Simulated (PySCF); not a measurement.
An unknown gives this computed stick spectrum. The calculation used TDDFT CAM-B3LYP/def2-SVPD, vertical, gas phase, core orbitals frozen in the response (PySCF). Geometries: PBE0-D3(BJ)/def2-SVP, one conformer each.

```json
{"state": "S1", "λ (nm)": "233.3", "f": "0.018"}
{"state": "S2", "λ (nm)": "226.2", "f": "0.0040"}
{"state": "S3", "λ (nm)": "218.4", "f": "0.0016"}
{"state": "S4", "λ (nm)": "215.6", "f": "0.0040"}
{"state": "S5", "λ (nm)": "207.3", "f": "0.0027"}
{"state": "S6", "λ (nm)": "200.3", "f": "0.0078"}
{"state": "S7", "λ (nm)": "193.5", "f": "0.025"}
{"state": "S8", "λ (nm)": "189.3", "f": "0.205"}
{"state": "S9", "λ (nm)": "183.3", "f": "0.034"}
{"state": "S10", "λ (nm)": "181.7", "f": "0.0062"}
```

Question: Which candidate is it? All have the formula C6H12SSi2.
A. `C#C[Si@@H](S[SiH3])C1CCC1`
B. `C=C(C)[Si@@H](C#C[SiH3])SC`
C. `C=C(C)CC#C[SiH2]S[SiH3]`

Answer: B. Its S1, at 5.31 eV, is the lowest among the candidates; the nearest of the others has S1 at 5.66 eV. S1 is HOMO→LUMO (73%). Löwdin shares by element: HOMO sulfur 70%, carbon 10% or more, silicon 6% or more; LUMO carbon 36% or more, silicon 13% or more, sulfur 12% (atoms not listed hold the other 39%). At the same level the other candidates give, for their lowest levels:
- `C=C(C)CC#C[SiH2]S[SiH3]`: 219 nm (f 0.000); 214 nm (f 0.041); 206 nm (f 0.001); 206 nm (f 0.004); 200 nm (f 0.005); T1 4.30 eV; HOMO -8.57, LUMO 0.33 eV
- `C#C[Si@@H](S[SiH3])C1CCC1`: 212 nm (f 0.001); 209 nm (f 0.020); 202 nm (f 0.006); 200 nm (f 0.011); 198 nm (f 0.005); T1 4.84 eV; HOMO -8.57, LUMO 0.47 eV

The values belong to the conformer `[CH2:1]=[C:2]([CH3:3])[Si@@H:4]([C:5]#[C:6][SiH3:7])[S:8][CH3:9]`: C1–C2–Si4–C5 -4°, C2–Si4–S8–C9 -60°.
Triplets come from the Tamm–Dancoff approximation.

Cost: 3 timed runs behind this (TDDFT CAM-B3LYP/def2-SVPD; inputs of 21 atoms) took 10 to 22 min of wall time each, on one thread of Arm Neoverse N1 or Arm Neoverse V2. The hosts were shared, so the times are rough.
